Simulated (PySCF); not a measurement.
## Worked example: oscillator strength and radiative lifetime

In(Cl)3(SH2) (Cl₃H₂InS), SMILES S.[Cl][In]([Cl])[Cl] (of its parts, which are bonded in the computed structure), neutral, multiplicity 1.

The structure is a stationary point at B3LYP-D3(BJ)/def2-SVP. The structure was generated by enumeration; whether it is a known compound was not checked. The def2 effective core potentials stand for the cores of In; spin–orbit coupling is left out.

PySCF with TDDFT-CAM-B3LYP/def2-SVPD puts the first singlet state with f over 0.02 at 5.49 eV (vertical), with the transition dipole (0.000, 0.000, -0.466) in atomic units.

Find the oscillator strength, the wavelength and the radiative lifetime that this transition would have in vacuum if emission retraced absorption.


|μ|² = 0.2172 au, so |μ| = 1.18 D. ΔE = 5.49/27.211 = 0.2018 hartree. f = (2/3) ΔE |μ|² = 0.029 (the program prints 0.029).
λ = 1239.84/5.49 = 226 nm; ν = 44280 cm⁻¹.
Einstein's coefficient A = 0.6670 ν² f s⁻¹ (ν in cm⁻¹) = 3.8e7 s⁻¹, so τ = 1/A = 26 ns. This state is S3; the lower singlets have f = 0.001, 0.002. The figure is the radiative limit of this one transition; relaxation, internal conversion, crossing to triplets and a medium change what is measured.
